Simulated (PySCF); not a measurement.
Isomers of C5H12OSSi, mass 148.038 u with the commonest isotopes. Method used: PBE0/pcSseg-1 in PySCF (dipole) on a GFN2-xTB geometry, gas phase. One conformer each, none proved a minimum here; rigid rotors.

Question: Order these by rotational constant C, largest first.
A. `[SiH3:1][S:2][C@@H:3]1[CH2:4][CH2:5][CH2:6][CH2:7][O:8]1` with Si1–S2–C3–C4 98°, S2–C3–C4–C5 -173°, C3–C4–C5–C6 54°, C4–C5–C6–C7 -55°, C5–C6–C7–O8 58°
B. `[CH2:1]=[CH:2][CH2:3][Si@:4]([OH:5])([SH:6])[CH2:7][CH3:8]` with C1–C2–C3–Si4 100°, C2–C3–Si4–O5 64°, C3–Si4–O5–H -167°, C3–Si4–S6–H 28°, C3–Si4–C7–C8 -62°
C. `[CH3:1][CH2:2][Si:3]1([O:4][CH3:5])[CH2:6][S:7][CH2:8]1` with C1–C2–Si3–O4 -169°, C2–Si3–O4–C5 -37°, C2–Si3–C6–S7 103°, Si3–C6–S7–C8 11°, C6–S7–C8–Si3 -11°, C2–Si3–C8–S7 -106°

Answer: A (852.1 MHz), C (828.4 MHz), B (794.2 MHz).

Question: Order these by rotational constant B, smallest first.
A. `[CH2:1]=[CH:2][CH2:3][Si@:4]([OH:5])([SH:6])[CH2:7][CH3:8]` with C1–C2–C3–Si4 100°, C2–C3–Si4–O5 64°, C3–Si4–O5–H -167°, C3–Si4–S6–H 28°, C3–Si4–C7–C8 -62°
B. `[SiH3:1][S:2][C@@H:3]1[CH2:4][CH2:5][CH2:6][CH2:7][O:8]1` with Si1–S2–C3–C4 98°, S2–C3–C4–C5 -173°, C3–C4–C5–C6 54°, C4–C5–C6–C7 -55°, C5–C6–C7–O8 58°
C. `[CH3:1][CH2:2][Si:3]1([O:4][CH3:5])[CH2:6][S:7][CH2:8]1` with C1–C2–Si3–O4 -169°, C2–Si3–O4–C5 -37°, C2–Si3–C6–S7 103°, Si3–C6–S7–C8 11°, C6–S7–C8–Si3 -11°, C2–Si3–C8–S7 -106°

Answer: A (986.7 MHz), B (1008 MHz), C (1131 MHz).

Question: Order these by dipole moment, largest first.
A. `[CH3:1][CH2:2][Si:3]1([O:4][CH3:5])[CH2:6][S:7][CH2:8]1` with C1–C2–Si3–O4 -169°, C2–Si3–O4–C5 -37°, C2–Si3–C6–S7 103°, Si3–C6–S7–C8 11°, C6–S7–C8–Si3 -11°, C2–Si3–C8–S7 -106°
B. `[CH2:1]=[CH:2][CH2:3][Si@:4]([OH:5])([SH:6])[CH2:7][CH3:8]` with C1–C2–C3–Si4 100°, C2–C3–Si4–O5 64°, C3–Si4–O5–H -167°, C3–Si4–S6–H 28°, C3–Si4–C7–C8 -62°
C. `[SiH3:1][S:2][C@@H:3]1[CH2:4][CH2:5][CH2:6][CH2:7][O:8]1` with Si1–S2–C3–C4 98°, S2–C3–C4–C5 -173°, C3–C4–C5–C6 54°, C4–C5–C6–C7 -55°, C5–C6–C7–O8 58°

Answer: A (3.66 D), C (3.38 D), B (1.47 D).

| SMILES | point group | Ia (u·Å²) | Ib (u·Å²) | Ic (u·Å²) | κ | μa (D) | μb (D) | μc (D) |
| --- | --- | --- | --- | --- | --- | --- | --- | --- |
| [SiH3]S[C@@H]1CCCCO1 | C1 | 197.26 | 501.43 | 593.13 | -0.82 | 3.27 | 0.82 | 0.29 |
| C=CC[Si@](O)(S)CC | C1 | 289.35 | 512.20 | 636.32 | -0.60 | 1.06 | 0.97 | 0.33 |
| CC[Si]1(OC)CSC1 | C1 | 285.76 | 446.96 | 610.06 | -0.36 | 3.33 | 1.40 | 0.58 |

Time and hardware: 3 timed runs behind this (PBE0/pcSseg-1 NMR shielding; inputs of 20 atoms) needed 36 to 93 s of wall time each, on one thread of AMD EPYC or Arm Neoverse N1 (where recorded). Some hosts were shared with other jobs.
